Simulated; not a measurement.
Values are calculated unless marked as measured or tabulated.
Q: The table gives one normalised radial function P(r) = r R(r) of Ac9+ in [Hg] (r in bohr). Code: a radial shooting solver on a logarithmic mesh with Libxc functionals. Model: non-relativistic Kohn-Sham, TPSS, spin-polarised, spherical densities, point nucleus; meta-GGA in the generalised Kohn-Sham scheme; relativity is left out, which matters for an element this heavy.

r	P
0.002064	0.0067
0.003179	0.0151
0.004897	0.0332
0.007543	0.0699
0.01162	0.1373
0.0179	0.2410
0.02757	0.3492
0.04246	0.3424
0.06593	0.0398
0.1016	-0.4360
0.1564	-0.3617
0.241	0.5109
0.3712	0.5448
0.5717	-0.8205
0.8806	-1.2593
1.356	-0.4745
2.089	-0.0473
3.218	-0.0008
4.957	0.0000

Which n and l does it have? It may be an empty orbital.

A: n = 5, l = 1: the number of nodes gives n - l - 1 = 3, the rise at small r (about r^(l+1)) gives l, and the extent must fit the shell. The curve is that of 5p. 5p: eigenvalue -272.75 eV, 3 radial nodes at r = 0.0684, 0.191, 0.449 bohr, <r> = 0.836 bohr, 90 % of the charge inside 1.19 bohr.

Run time: the calculation behind this took 0.24 s on one thread (processor not recorded).
